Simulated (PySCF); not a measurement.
SMILES C#CC(=C=CC#N)C#N, C$_{7}$H$_{2}$N$_{2}$

Cartesian coordinates in Å; atom numbers follow the order of the lines, from 1:
```xyz
11

C     2.594    1.317    0.518
C     1.739    0.530    0.178
C     0.745   -0.418   -0.222
C    -0.514   -0.070   -0.445
C    -1.754    0.281   -0.682
C    -2.769    0.290    0.325
N    -3.610    0.309    1.121
C     1.136   -1.795   -0.386
N     1.461   -2.899   -0.521
H     3.351    2.019    0.821
H    -2.050    0.588   -1.695
```

Method: PySCF 2.14.0, TDDFT CAM-B3LYP/aug-cc-pVDZ excited states, vertical, gas phase. Geometry: PBE0-D3(BJ)/def2-SVP.

How strongly do the lowest singlets absorb one photon, and two photons of half the energy?

δ for parallel linear polarisation; σ at the peak of a Lorentzian of half width 0.1 eV, single beam; Ω is circular over linear.
| state | E (eV) | f | photon λ (nm) | δ (au) | σ (GM) | Ω | main |
| --- | --- | --- | --- | --- | --- | --- | --- |
| S1 | 4.74 | 0.000 | 523 | 0.22 | 0.00 | 1.38 | HOMO→LUMO+1 0.89 |
| S2 | 5.05 | 0.000 | 491 | 0.13 | 0.00 | 1.39 | HOMO−1→LUMO 0.90 |
| S3 | 5.31 | 0.353 | 467 | 94.4 | 0.98 | 0.81 | HOMO→LUMO 0.86 |
| S4 | 5.45 | 0.000 | 455 | 0.31 | 0.00 | 1.31 | HOMO−2→LUMO 0.90 |
| S5 | 6.13 | 0.000 | 404 | 1.23 | 0.02 | 1.45 | HOMO→LUMO+4 0.73 |
| S6 | 6.26 | 0.594 | 396 | 4.96 | 0.07 | 1.11 | HOMO−1→LUMO+1 0.84 |

Among these, the strongest one-photon state is S6, the strongest two-photon state S3, with a dipole change of 2.8 D (relaxed, norm of the difference vector).

Time and hardware: the PySCF run behind this (11 atoms in its input) took 60 s on one thread of Arm Neoverse V1. The host was shared, so the time is rough.
